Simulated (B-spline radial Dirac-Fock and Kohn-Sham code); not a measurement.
## How the levels of protactinium move as electrons are removed

These are calculated numbers from a radial finite-basis atomic code; the model is Dirac-Fock energy differences between relaxed states, corrected for Breit and QED terms. Each ion is free and in its tabulated ground configuration. Correlation energy is missing from these numbers.

Reference: Pa⁴⁷⁺, [Kr] 4d8, with 2s 23381.0 eV, 3s 7587.7 eV, 4s 3355.8 eV, 4p1/2 3192.4 eV, 4p3/2 2926.8 eV, Kα1 (K-L3) 95863.6 eV, Kβ1 (K-M3) 108477.7 eV, Lℓ (L3-M1) 11409.8 eV. Shifts from it, in eV (a dash: the subshell is empty, belongs to an open shell averaged over j, or its hole state is left out as unreliable):

```csv
ion,configuration,2s,3s,4s,4p1/2,4p3/2,Kα1,Kβ1,Lℓ
Pa⁴⁸⁺,[Kr] 4d7,+98.1,+88.5,+71.2,+70.7,+68.2,+1.62,+12.07,+9.55
Pa⁴⁹⁺,[Kr] 4d6,+197.4,+177.9,+142.9,+142.0,+136.9,+3.32,+24.49,+19.36
Pa⁵⁰⁺,[Kr] 4d5,+297.8,+268.2,+215.2,+213.8,+206.2,+5.09,+37.28,+29.45
Pa⁵¹⁺,[Kr] 4d4,?,?,?,?,?,?,?,?
Pa⁵²⁺,[Kr] 4d3,+502.0,+451.4,+361.5,+359.2,+346.3,+8.85,+63.95,+50.42
Pa⁵³⁺,[Kr] 4d2,+605.8,+544.3,+435.5,+432.8,+417.3,+10.85,+77.83,+61.32
Pa⁵⁴⁺,[Kr] 4d1,+710.7,+638.1,+510.0,+506.9,+488.8,+12.93,+92.09,+72.49
Pa⁵⁵⁺,[Ar] 3d10 4s2 4p6,+816.8,+732.7,+585.1,+581.6,+560.8,+15.09,+106.71,+83.93
```

**Question.** Give the missing shifts for Pa⁵¹⁺.

**Answer.** 2s +399.3, 3s +359.4, 4s +288.1, 4p1/2 +286.2, 4p3/2 +276.0, Kα1 +6.93, Kβ1 +50.43, Lℓ +39.80 (eV).

Over this range L1 (2s) moves by +816.8 eV and Kα1 by +15.1 eV: a line is a difference of two levels that shift in the same direction.
